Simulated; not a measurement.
The numbers below are computed, except where a source is named.
All-electron atom: neutral lawrencium in [Rn] 5f14 7s2 7p0.5 6d0.5 (fractional occupations, a model configuration). Code: a radial shooting solver on a logarithmic mesh with Libxc functionals. Model: Dirac Kohn-Sham, PBE, spin-unpolarised, spherical densities, finite nucleus; open shells fill j = l - 1/2 first; Fermi nuclear charge, rms radius 5.95 fm (estimated from 0.836 A^(1/3) + 0.57 fm).

Spin-orbit splittings of the eigenvalues, e(l+1/2) - e(l-1/2), with zeta = 2 splitting/(2l+1) and mean radii in bohr:

| shell | occ. | splitting (eV) | zeta (eV) | <r> j=l-1/2 | <r> j=l+1/2 |
|---|---|---|---|---|---|
| 2p | 6 | 6830 | 4553 | 0.03733 | 0.04918 |
| 3p | 6 | 1619 | 1080 | 0.1149 | 0.1361 |
| 3d | 10 | 303.5 | 121.4 | 0.1165 | 0.1225 |
| 4p | 6 | 445.4 | 296.9 | 0.2620 | 0.3018 |
| 4d | 10 | 77.61 | 31.04 | 0.2947 | 0.3059 |
| 4f | 14 | 21.93 | 6.267 | 0.2873 | 0.2926 |
| 5p | 6 | 118.3 | 78.84 | 0.5500 | 0.6330 |
| 5d | 10 | 17.31 | 6.924 | 0.6868 | 0.7147 |
| 5f | 14 | 2.650 | 0.7572 | 0.9773 | 1.013 |
| 6p | 6 | 18.37 | 12.25 | 1.303 | 1.592 |
| 6d | 0.5 | 0.6760 | 0.2704 | 2.936 | 3.328 |
| 7p | 0.5 | 0.9000 | 0.6000 | 4.676 | 5.966 |

Cost: the calculation behind this took 0.26 s of wall time on one thread (processor not recorded).
